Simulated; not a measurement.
`FCO[SiH2][SiH3]` + `C1N[SiH2][SiH2]1` → `[SiH3][SiH]1NC[SiH2]1` + `FCO[SiH3]`  (formal exchange of groups at the Si–Si bond)

Computed with an electronic-structure code on PBE0-D4/def2-TZVP structures; ΔE is electronic, products minus reactants. CBS: MP2 limit from def2 TZ/QZ plus the TZ coupled-cluster correction, frozen cores. Each species was taken in one conformer, which may not be the lowest.

`FCO[SiH2][SiH3]`:

Z-matrix (Å, degrees):
```
C
O 1 1.368
F 1 1.379 2 110.6
H 1 1.098 2 112.0 3 118.7
H 1 1.092 2 108.8 3 -118.0
Si 2 1.667 1 124.2 3 -60.4
Si 6 2.349 2 111.9 1 -39.4
H 6 1.486 2 110.7 1 83.3
H 6 1.484 2 104.8 1 -159.6
H 7 1.488 6 111.0 2 -56.1
H 7 1.488 6 108.1 2 -175.3
H 7 1.487 6 111.5 2 65.1
```

`C1N[SiH2][SiH2]1`:

Z-matrix (Å, degrees):
```
C
Si 1 1.919
N 1 1.466 2 97.1
H 1 1.097 2 112.9 3 -118.7
H 1 1.097 2 112.9 3 118.7
Si 2 2.327 1 75.8 3 0.0
H 2 1.488 1 114.5 3 116.9
H 2 1.488 1 114.5 3 -116.9
H 3 1.007 1 118.4 2 180.0
H 6 1.494 2 120.7 1 -112.0
H 6 1.494 2 120.7 1 112.0
```

`[SiH3][SiH]1NC[SiH2]1`:

Z-matrix (Å, degrees):
```
Si
Si 1 2.346
H 1 1.489 2 110.3
H 1 1.490 2 110.5 3 120.0
H 1 1.491 2 111.4 3 -119.9
N 2 1.733 1 115.6 3 55.9
Si 2 2.330 1 120.1 3 -32.7
H 2 1.497 1 107.6 3 -173.8
C 6 1.465 2 110.5 1 -115.7
H 6 1.007 2 130.8 1 59.6
H 7 1.488 2 119.6 1 0.4
H 7 1.488 2 120.1 1 -138.5
H 9 1.097 6 113.2 2 116.7
H 9 1.097 6 112.9 2 -120.4
```

`FCO[SiH3]`:

```xyz
9

F     0.866    1.016    1.456
C     0.514   -0.296    1.220
O     0.541   -0.567   -0.122
Si   -0.453    0.160   -1.235
H     1.249   -0.931    1.720
H    -0.489   -0.432    1.646
H    -1.817    0.289   -0.655
H    -0.461   -0.740   -2.410
H     0.050    1.500   -1.621
```

| species | CCSD(T)/CBS(def2) energy (Eh) |
| --- | --- |
| `FCO[SiH2][SiH3]` | -795.40115 |
| `C1N[SiH2][SiH2]1` | -675.10788 |
| `[SiH3][SiH]1NC[SiH2]1` | -965.38902 |
| `FCO[SiH3]` | -505.12324 |

Problem. Work out ΔE.

Solution. ΔE = (-965.38902) + (-505.12324) − (-795.40115) − (-675.10788) = -0.00323 Eh = -0.09 eV.

Largest T1 diagnostic among the species: 0.013.

Wall times of runs on species here (9 to 14 atoms): PBE0-D4/def2-TZVP relaxation (4 runs), 39 to 71 s each on 2 to 4 threads; PBE0-D4/def2-TZVP vibrational analysis (2 runs), 2 to 3 min each on 2 threads. They ran on Arm Neoverse V1 or Arm Neoverse V2. The hosts were shared, and the program was a development build.
